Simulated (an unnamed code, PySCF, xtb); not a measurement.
Reaction 2 R1 + R2 + 2 R3 → 4 P1 + P2, each structure at its B3LYP-D3(BJ)/def2-TZVP stationary point, reached from a drawn start (curvature not checked).
R1: CH4 (SMILES C), charge 0, multiplicity 1.
P1: H2 (SMILES [H][H]), charge 0, multiplicity 1.
R2, H2O (SMILES O) (charge 0, multiplicity 1):
```xyz
3

O      0.0000     0.0000     0.3896
H      0.0000     0.7650    -0.1949
H      0.0000    -0.7650    -0.1949
```
R3, SiH4 (SMILES [SiH4]) (charge 0, multiplicity 1, Z-matrix in Å and degrees):
```
Si
H 1 1.4803
H 1 1.4803 2 109.47
H 1 1.4803 2 109.47 3 120.00
H 1 1.4803 2 109.47 3 -120.00
```
P2: C2H10OSi2 (SMILES C[SiH](C)O[SiH3]), charge 0, multiplicity 1.

P less R. No zero-point or thermal terms. One arrangement of each flexible species, with no search for the lowest.

Frozen-core correlation throughout.

Run with the unnamed code; PySCF for the D3/D4 terms; xtb for the GFN methods. Each number belongs to the level named beside it.

Question: One of these levels gives -60.7 kJ/mol for the reaction energy. Which one is it?
A. BLYP-D3(BJ)/def2-TZVPP
B. SCS-MP2/cc-pV(D+d)Z
C. GFN1-xTB
D. SCS-MP2/cc-pV(T+d)Z

Answer: B, SCS-MP2/cc-pV(D+d)Z. The others give -11.7 (GFN1-xTB), -105.2 (BLYP-D3(BJ)/def2-TZVPP), -114.3 (SCS-MP2/cc-pV(T+d)Z)
